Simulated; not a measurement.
cis-Ni(mmp)2 (C10H22NiO4), relaxed as a triplet with UKS r2SCAN-D4/def2-SVP, starting from the r2SCAN-D4/def2-SVP geometry of the neutral singlet. Force threshold 0.03 eV/Å.

The name describes the singlet; other states may take another shape.

Start:

```xyz
37

Ni   -0.0570   -0.0837   -0.0704
O     0.4232   -1.7141   -0.6771
C     1.7983   -1.6906   -0.8987
C     2.1721   -0.7303   -2.0426
C     2.2600   -3.1127   -1.2238
C     2.4391   -1.2306    0.4172
O     1.6997   -0.0426    0.8092
C     1.6702    0.1606    2.2172
H     1.5952   -1.0091   -2.9369
H     1.8932    0.3037   -1.7779
H     3.2492   -0.7563   -2.2823
H     1.7784   -3.4350   -2.1589
H     1.9404   -3.8002   -0.4258
H     3.3537   -3.1778   -1.3478
H     3.5118   -0.9678    0.3614
H     2.2790   -2.0058    1.1872
H     1.0618    1.0542    2.4090
H     2.6951    0.3137    2.5968
H     1.2131   -0.7066    2.7251
O    -1.6761   -0.1271   -0.8664
C    -2.5652    0.5633   -0.0458
C    -2.7774   -0.1609    1.2962
C    -3.8946    0.7100   -0.7888
C    -1.9502    1.9497    0.1857
O    -0.5737    1.6981    0.5776
C     0.3121    2.7540    0.2238
H    -3.0929   -1.1946    1.0906
H    -1.8283   -0.2099    1.8565
H    -3.5366    0.3319    1.9278
H    -4.3138   -0.2920   -0.9634
H    -3.7240    1.1795   -1.7696
H    -4.6270    1.3060   -0.2193
H    -2.4284    2.5601    0.9740
H    -1.9408    2.5045   -0.7691
H     1.3232    2.4522    0.5274
H     0.0217    3.6805    0.7485
H     0.2958    2.9256   -0.8667
```

```
        step  energy (eV)  largest force component (eV/Å)  SCF passes
           1  -59931.1750                           1.106          73
           2  -59931.4365                           0.744          40
           3  -59931.5743                           0.381          43
4 (rejected)  -59931.3153                           1.025          42
           5  -59931.5973                           0.068          37
           6  -59931.5986                           0.028          42
```

Force components are those of the run's own axes.

End:

```xyz
37

Ni   -0.194   -0.285   -0.239
O     0.555   -1.878   -0.790
C     1.936   -1.788   -0.932
C     2.297   -0.834   -2.085
C     2.517   -3.181   -1.187
C     2.502   -1.248    0.395
O     1.724   -0.093    0.751
C     1.716    0.172    2.143
H     1.778   -1.168   -2.996
H     1.954    0.190   -1.857
H     3.382   -0.800   -2.281
H     2.128   -3.562   -2.143
H     2.189   -3.869   -0.393
H     3.619   -3.175   -1.231
H     3.570   -0.964    0.343
H     2.366   -2.018    1.178
H     1.019    1.002    2.321
H     2.726    0.450    2.495
H     1.372   -0.713    2.709
O    -1.914   -0.119   -0.884
C    -2.723    0.631   -0.037
C    -2.937   -0.107    1.296
C    -4.065    0.905   -0.719
C    -2.009    1.973    0.213
O    -0.650    1.672    0.572
C     0.254    2.725    0.283
H    -3.328   -1.113    1.085
H    -1.976   -0.224    1.828
H    -3.639    0.420    1.964
H    -4.585   -0.051   -0.883
H    -3.892    1.366   -1.704
H    -4.716    1.563   -0.119
H    -2.469    2.583    1.014
H    -2.003    2.552   -0.730
H     1.269    2.361    0.496
H     0.036    3.610    0.906
H     0.192    3.013   -0.782
```

By distances, no bond broke or formed. The bond that changes most is Ni1–O7, from 1.97 to 2.17 Å (atoms count from 1).

No frequencies were taken in this run, so the end may be a saddle point.

It took 29 s on 2 threads of AMD EPYC 7R13 on a shared host and a share (18 GiB) of an NVIDIA H100 80GB HBM3, peak host memory 1.1 GiB.
